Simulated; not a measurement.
Hs IV, 105 electrons, occupied as [Hg] 5f14 6p4 6d4 7s1 7p2 (not the ground configuration).

All-electron calculation, scalar-relativistic Kohn-Sham, PW91, spin-unpolarised, spherical densities, finite nucleus; Fermi nuclear charge, rms radius 5.97 fm (estimated from 0.836 A^(1/3) + 0.57 fm). Program: a radial shooting solver on a logarithmic mesh with Libxc functionals.

Energy parts (Ry):
total: -85042.9422
kinetic: 109222.6386
electron-nucleus: -223306.8006
Hartree: 30315.8094
exchange-correlation: -1274.5897

Orbitals (lengths in bohr, moments of r in powers of bohr; r(max) is where P^2 peaks):
| orbital | occ. | eigenvalue (Ry) | <r^2> | <1/r> | r(max) | <r> |
|---|---|---|---|---|---|---|
| 1s | 2 | -12802.28 | 0.0001598 | 170.6 | 0.005804 | 0.01051 |
| 2s | 2 | -2562.666 | 0.002334 | 40.31 | 0.03682 | 0.04408 |
| 2p | 6 | -1975.508 | 0.002340 | 29.84 | 0.03347 | 0.04358 |
| 3s | 2 | -681.8726 | 0.01511 | 14.50 | 0.1060 | 0.1147 |
| 3p | 6 | -524.2916 | 0.01764 | 11.65 | 0.1133 | 0.1231 |
| 3d | 10 | -420.9047 | 0.01498 | 10.56 | 0.09359 | 0.1133 |
| 4s | 2 | -192.7416 | 0.06771 | 6.352 | 0.2348 | 0.2449 |
| 4p | 6 | -141.6609 | 0.08395 | 5.268 | 0.2598 | 0.2720 |
| 4d | 10 | -102.2787 | 0.09053 | 4.727 | 0.2623 | 0.2808 |
| 4f | 14 | -64.59129 | 0.08285 | 4.377 | 0.2219 | 0.2679 |
| 5s | 2 | -50.32636 | 0.2656 | 2.990 | 0.4706 | 0.4874 |
| 5p | 6 | -33.52835 | 0.3518 | 2.478 | 0.5346 | 0.5600 |
| 5d | 10 | -19.46772 | 0.4584 | 2.106 | 0.5902 | 0.6361 |
| 5f | 14 | -6.54192 | 0.7298 | 1.644 | 0.6683 | 0.7905 |
| 6s | 2 | -11.01039 | 1.143 | 1.335 | 0.9491 | 1.013 |
| 6p | 4 | -6.62444 | 1.742 | 1.046 | 1.144 | 1.249 |
| 6d | 4 | -3.12228 | 3.202 | 0.7576 | 1.467 | 1.684 |
| 7s | 1 | -2.86329 | 5.591 | 0.5707 | 2.076 | 2.245 |
| 7p | 2 | -1.88589 | 9.170 | 0.4397 | 2.652 | 2.873 |

The highest occupied level is 7p at -25.659 eV. The density falls to 0.001 e/bohr^3 at r = 4.33 bohr. The electron density at the nucleus is 2.821e+07 e/bohr^3 (large components only). Summed over all electrons, <r^2> = 66.45 bohr^2, which gives a Langevin (diamagnetic) susceptibility term of -52.6 x 10^-6 cm^3/mol.

The run behind this took 0.2 s on one thread (processor not recorded).
